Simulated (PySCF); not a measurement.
Geometry (Å), atoms numbered from 1 in this order:
```xyz
22

C     1.9828   -0.4335   -0.5930
C     1.1285   -0.1009    0.6245
F     1.9572   -0.2740    1.7439
C     0.6883    1.3657    0.6638
C    -0.2248    1.7772   -0.4893
Si   -1.7710    0.6753   -0.5778
C    -1.0439   -1.0861   -0.3202
C    -2.1039   -2.0043   -0.0350
N    -2.9686   -2.7169    0.1988
C    -0.0281   -1.0851    0.8264
H     2.3096   -1.4701   -0.5416
H     2.8650    0.2029   -0.6012
H     1.4299   -0.2796   -1.5139
H     1.5907    1.9835    0.6678
H     0.1771    1.5334    1.6150
H    -0.5121    2.8186   -0.3467
H     0.3312    1.7436   -1.4270
H    -2.4264    0.7428   -1.8848
H    -2.6958    0.9766    0.5166
H    -0.5622   -1.4332   -1.2397
H    -0.5328   -0.8311    1.7624
H     0.3989   -2.0854    0.9502
```

PySCF calculation with GFN2-xTB structure and PBE0/pcSseg-1 with gauge-including orbitals; fast rotation and ring inversion assumed for equivalent nuclei, single conformer, no relativistic terms, no solvent.

References, each an isolated molecule treated in the same way: 13C (186.93 ppm) vs TMS.

Q: Do the 13C shifts follow the atomic charges (in e)? Tabulate both.

A: 
```
atoms  hybridisation  δ (ppm)  σ para (ppm)  Hirshfeld    IAO  Mulliken  ESP-fitted
   C8             sp    125.2          -195      +0.08  +0.14     +0.13       +0.34
   C2            sp3     96.9          -154      +0.11  +0.32     -0.00       +0.58
  C10            sp3     43.1          -105      -0.07  -0.26     -0.10       -0.30
   C4            sp3     38.2          -100      -0.08  -0.26     -0.16       -0.21
   C1            sp3     23.8           -87      -0.13  -0.44     -0.20       -0.52
   C7            sp3      8.7           -75      -0.09  -0.42     -0.59       -0.12
   C5            sp3      8.1           -74      -0.16  -0.55     -0.54       -0.25
```

Correlation coefficients of δ with charge over these carbons: Hirshfeld +0.93, IAO +0.93, Mulliken +0.87, ESP-fitted +0.82; with the paramagnetic shielding -1.00. Among the 6 sp3 carbons alone: Hirshfeld +0.95, IAO +0.98, Mulliken +0.83, ESP-fitted +0.81. With so few points, grouped by hybridisation, these coefficients are fragile. Charge is one influence among several: hybridisation and low-lying excitations act through the paramagnetic term.

Shifts are as computed. Against solution values, carbons near 30 ppm lie about +3 ppm off and those near 130 ppm about +5 ppm. Of 1211 compounds with measured shifts, 218 miss one by over three times the rms of a fit or turn the order of signals round; such compounds aren't used in these exercises.

The PBE0/pcSseg-1 NMR shielding run behind this (22 atoms in its input) needed 60 s (wall time) on one thread (processor not recorded).
